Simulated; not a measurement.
Bond length: PBE against PBE0 for 22 species with C–Si bonds (Å; each level at its own relaxed geometries; where no basis is named, def2-TZVP; DFT functionals carry a dispersion term only where D3 is named).

| species | quantity | PBE | PBE0 | PBE − PBE0 |
|---|---|---|---|---|
| CH6F2Si2 (SMILES C[SiH2][SiH](F)F), singlet | mean C–Si bond | 1.886 | 1.874 | +0.012 |
| CH6OSi2 (SMILES O=C([SiH3])[SiH3]), singlet | mean C–Si bond | 1.958 | 1.943 | +0.015 |
| C2H10Si2 (SMILES CC[SiH2][SiH3]), singlet | mean C–Si bond | 1.898 | 1.885 | +0.013 |
| CH10Si3 (SMILES C[SiH]([SiH3])[SiH3]), singlet | mean C–Si bond | 1.897 | 1.885 | +0.012 |
| CH12Si4 (SMILES C[Si]([SiH3])([SiH3])[SiH3]), singlet | mean C–Si bond | 1.904 | 1.892 | +0.012 |
| C3H12Si2 (SMILES CCC([SiH3])[SiH3]), singlet | mean C–Si bond | 1.895 | 1.882 | +0.013 |
| C3H2Si, C1=C2[SiH]=C12 (Cs), singlet | mean C–Si bond | 1.923 | 1.917 | +0.006 |
| CH6Cl2Si2 (SMILES [SiH3]C[SiH](Cl)Cl), singlet | mean C–Si bond | 1.877 | 1.864 | +0.013 |
| CH7ClSi2 (SMILES C[Si@H]([SiH3])Cl), singlet | mean C–Si bond | 1.877 | 1.865 | +0.012 |
| C2H9ClSi2 (SMILES C[C@@H]([SiH3])[SiH2]Cl), singlet | mean C–Si bond | 1.887 | 1.874 | +0.013 |
| [C2H7OSi]+, singlet | mean C–Si bond | 1.828 | 1.816 | +0.012 |
| C2H9FSi2 (SMILES C[Si@H]([SiH3])CF), singlet | mean C–Si bond | 1.899 | 1.887 | +0.012 |
| C2H11NSi2 (SMILES C[SiH2]NC[SiH3]), singlet | mean C–Si bond | 1.888 | 1.876 | +0.012 |
| C2H8F2Si2 (SMILES F[SiH2]CC[SiH2]F), singlet | mean C–Si bond | 1.876 | 1.863 | +0.013 |
| CH2Cl2Si, C=[Si](Cl)Cl (C2v), singlet | mean C–Si bond | 1.698 | 1.683 | +0.015 |
| CH7NSi (SMILES C[SiH2]N), singlet | mean C–Si bond | 1.876 | 1.865 | +0.011 |
| CH9NSi2 (SMILES N[SiH2]C[SiH3]), singlet | mean C–Si bond | 1.881 | 1.869 | +0.012 |
| C2H9NSi (SMILES C[SiH2]CN), singlet | mean C–Si bond | 1.892 | 1.880 | +0.012 |
| C2H8Cl2Si2 (SMILES C[SiH2][Si@H](Cl)CCl), singlet | mean C–Si bond | 1.891 | 1.879 | +0.012 |
| C2H6Cl2Si (SMILES [SiH3][C@@H](Cl)CCl), singlet | mean C–Si bond | 1.912 | 1.899 | +0.013 |
| CH7FSi2 (SMILES FC[SiH2][SiH3]), singlet | mean C–Si bond | 1.914 | 1.903 | +0.012 |
| C2H7NSi (SMILES C=C[SiH2]N), singlet | mean C–Si bond | 1.867 | 1.858 | +0.009 |

Over these rows PBE lies above PBE0 in 22 and below it in 0. Mean signed difference +0.012 Å (median +0.012), mean absolute 0.012 Å. Range: +0.006 (C3H2Si, C1=C2[SiH]=C12 (Cs), singlet) to +0.015 (CH6OSi2 (SMILES O=C([SiH3])[SiH3]), singlet); nearest: C3H2Si, C1=C2[SiH]=C12 (Cs), singlet.

PBE0 is itself an approximate functional, so these are differences between two approximations. How the rows were picked: each rests on the lowest structure that PBE0 found for a species, here main-group singlets alone whose bonds of this kind lie within 0.06 Å of each other, and only if it has the bonds drawn (isomer and cluster sets apart). 128 such values of this class stand on points that pass the checks (modes over 15 cm⁻¹, clear bonding, no singlet with degenerate open orbitals and, where defined, T1 under 0.022 for singlets or 0.03 for open shells and <S²> within 0.1 of the pure value); species with a large T1 in CCSD(T) are not taken. For 125 of them PBE reaches like points (same bonds, angles within 12°, torsions within 30°, angle sums at three-coordinate atoms within 8°) that pass too; the other 3 are left out, so the spread may be understated. These 22, one a species, are a random draw from those not tabulated elsewhere. Differences are taken before rounding.
